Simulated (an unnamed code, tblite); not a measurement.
Forces on W(NtBu)2F2 (C8H18F2N2W) at its PBE-D4/def2-SVP geometry. Charge 0, multiplicity 1.

In the def2 sets W takes a core potential; there is no spin–orbit coupling. The xTB rows come from tblite.

GFN1-xTB (tblite), largest force 2.28 eV/Å:

```xyz
31
positions Å, forces eV/Å
W    -1.333   -1.067   -1.345   -1.396   -1.141   -1.399
N    -1.190   -1.333    0.390    0.202   -0.073    1.188
C    -0.789   -1.255    1.778   -0.183   -0.152   -0.074
C    -0.607    0.219    2.192    0.050    0.376    0.132
C     0.532   -2.032    1.956    0.326   -0.193    0.103
C    -1.908   -1.902    2.622   -0.211   -0.161    0.316
H    -1.538    0.792    2.012    0.435   -0.322    0.072
H    -0.352    0.292    3.268   -0.139   -0.072   -0.561
H     0.210    0.691    1.612   -0.391   -0.266    0.271
H     0.852   -2.018    3.018   -0.183    0.012   -0.547
H     0.407   -3.087    1.641    0.011    0.534    0.146
H     1.336   -1.582    1.342   -0.425   -0.182    0.282
H    -2.863   -1.357    2.486    0.518   -0.239    0.031
H    -2.063   -2.955    2.315    0.116    0.536    0.125
H    -1.642   -1.884    3.699   -0.130   -0.008   -0.550
N    -0.235    0.218   -1.848    0.832    0.878   -0.146
C     0.776    1.253   -1.795   -0.134   -0.070   -0.249
C     2.001    0.738   -1.013    0.335   -0.111    0.187
C     0.182    2.502   -1.115   -0.104    0.342    0.148
C     1.179    1.582   -3.249    0.192    0.175   -0.332
H     2.405   -0.181   -1.482   -0.234    0.457    0.198
H     2.804    1.504   -0.996   -0.446   -0.383   -0.026
H     1.728    0.501    0.034    0.098    0.127   -0.518
H     0.926    3.324   -1.089   -0.372   -0.453   -0.018
H    -0.711    2.857   -1.667    0.449   -0.215    0.238
H    -0.124    2.274   -0.075    0.163    0.074   -0.506
H     1.590    0.683   -3.751   -0.222    0.436    0.310
H     0.298    1.927   -3.825    0.419   -0.180    0.336
H     1.949    2.380   -3.268   -0.398   -0.413    0.017
F    -3.096   -0.427   -1.654    1.253   -0.449    0.223
F    -0.724   -2.657   -2.189   -0.432    1.136    0.605
```

GFN2-xTB (tblite), largest force 1.47 eV/Å:

```
W 0.059 0.041 0.047
N 0.280 -0.093 1.439
C -0.372 -0.188 -0.488
C 0.127 0.495 0.229
C 0.447 -0.233 0.177
C -0.246 -0.205 0.512
H 0.465 -0.384 0.012
H -0.169 -0.091 -0.612
H -0.490 -0.354 0.263
H -0.224 0.001 -0.605
H 0.012 0.621 0.142
H -0.531 -0.217 0.235
H 0.597 -0.277 0.023
H 0.128 0.625 0.157
H -0.166 -0.025 -0.616
N 0.990 1.072 -0.147
C -0.450 -0.402 -0.338
C 0.461 -0.092 0.281
C -0.100 0.474 0.229
C 0.322 0.307 -0.429
H -0.318 0.473 0.215
H -0.490 -0.419 -0.052
H 0.037 0.106 -0.641
H -0.413 -0.502 -0.049
H 0.501 -0.273 0.279
H 0.126 0.003 -0.614
H -0.261 0.502 0.355
H 0.497 -0.206 0.383
H -0.450 -0.465 -0.009
F -0.245 -0.087 -0.176
F -0.124 -0.205 -0.203
```

PBE-D4/def2-TZVP (unnamed code), largest force 0.32 eV/Å:

```
W 0.202 0.167 0.187
N -0.018 -0.033 0.010
C 0.004 0.024 0.058
C 0.033 0.198 0.029
C 0.164 -0.107 0.004
C -0.147 -0.101 0.086
H 0.234 -0.161 0.048
H -0.069 -0.041 -0.274
H -0.219 -0.131 0.151
H -0.099 0.008 -0.265
H 0.023 0.275 0.080
H -0.217 -0.109 0.157
H 0.259 -0.133 0.030
H 0.047 0.271 0.083
H -0.054 0.001 -0.280
N 0.014 0.001 0.002
C 0.026 0.032 -0.020
C 0.152 -0.081 0.109
C -0.087 0.151 0.093
C 0.049 0.026 -0.193
H -0.114 0.246 0.113
H -0.221 -0.184 -0.016
H 0.066 0.065 -0.285
H -0.180 -0.226 -0.016
H 0.234 -0.100 0.131
H 0.084 0.056 -0.272
H -0.108 0.239 0.144
H 0.227 -0.084 0.156
H -0.204 -0.211 0.021
F 0.009 -0.074 -0.048
F -0.091 0.019 -0.024
```

Wall times with 31 atoms in the input: PBE-D4/def2-TZVP single point in the unnamed code, 23 s on 4 threads, on Arm Neoverse V1. Time covers all that its run computed. The hosts were shared with other jobs. The unnamed code was a development build.
